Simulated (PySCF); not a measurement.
Here is a job for PySCF.
```python
from pyscf import gto, scf, dft

mol = gto.Mole()
mol.atom = '''
    C    -0.583258    1.373173    0.146111
    C    -0.059427    0.196428    0.020727
    C     1.426492   -0.044548   -0.014924
    C    -0.885523   -1.076578   -0.104837
    H    -1.544923    1.825355    0.199792
    H     1.971176    0.890456    0.077750
    H     1.716692   -0.705331    0.801046
    H     1.704003   -0.524102   -0.952833
    H    -1.948959   -0.856828   -0.074436
    H    -0.650208   -1.569295   -1.046637
    H    -0.637479   -1.751104    0.712854
'''
mol.basis = '6-31g*'
mol.charge = 0
mol.spin = 1
mol.verbose = 5
mol.build()

mf = dft.UKS(mol)
mf.xc = 'b3lyp'
mf.kernel()
```

### Question
What does this run give for the total energy, <S^2>, Mulliken (on the basis functions themselves) charges in atom order, HOMO energy, nuclear repulsion energy?

### Answer

| Quantity | Result |
|---|---|
| total energy | -156.5345 Eh |
| <S^2> | 0.759 |
| Mulliken (on the basis functions themselves) charges in atom order | C1 -0.27, C2 0.16, C3 -0.49, C4 -0.49, H5 0.15, H6 0.16, H7 0.15, H8 0.15, H9 0.15, H10 0.16, H11 0.16 |
| HOMO energy | -5.89 eV |
| nuclear repulsion energy | 112.5152 Eh |

These values belong to the state on which the SCF converged, which isn't shown to be the lowest.
